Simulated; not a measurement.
Reactions of `CCSCN`.

Program: an electronic-structure code. Geometries: PBE0-D4/def2-TZVP. ΔE: electronic, gas phase. CCSD(T)/CBS adds triple-zeta CCSD(T) − MP2 to the extrapolated MP2 energy (def2 sets, frozen cores). This one scheme is used for every species. DFT in def2-TZVPP. Elements past krypton have def2 core potentials. For Br, Ge, In outer-core shells are correlated without core-valence functions, which leaves a few kJ/mol of doubt a bond. Scalar relativity is left out up to krypton. Each species was taken in one conformer, which may not be the lowest.

```tsv
reaction	CCSD/CBS(def2) (kcal/mol)	PBE0-D4 (kcal/mol)	MP2/CBS(def2) (kcal/mol)
`CCSCN` + `[OH][In]([OH])[Br]` → `C[O][In]([OH])[Br]` + `CSCN`	14.8	14.1	16.5
`CCSCN` + `B[SiH2]O` → `B[SiH2]OCC` + `NCS`	11.4	11.7	14.2
`CCSCN` + `O[SiH2][GeH3]` → `CO[SiH2][GeH3]` + `CSCN`	13.0	11.9	14.6
`CCSCN` + `OBO` → `NCB(O)O` + `CCS`	-10.5	-10.5	-8.9
`CCSCN` + `N=CCF` → `N=C(CN)CF` + `CCS`	-5.5	-5.2	-4.7
`CCSCN` + `OCF` → `CCOCF` + `NCS`	8.6	9.4	11.3
```

**Question.** Give the CCSD(T)/CBS values in the same order. (Best estimate.)

**Answer.** Computed: 14.9, 12.0, 13.1, -10.0, -5.2, 9.2 kcal/mol.

Largest T1 diagnostic: 0.015, for `C[O][In]([OH])[Br]`.

Wall times of runs on species here (6 to 14 atoms): PBE0-D4/def2-TZVPP single point (16 runs), 0.85 to 7 s each; PBE0-D4/def2-TZVP vibrational analysis (10 runs), 24 s to 3.8 min each. They ran on 2 to 4 threads of various AMD EPYC, Arm Neoverse and Intel Xeon processors (where recorded). Some hosts were shared, so the times are rough. The program was a development build.
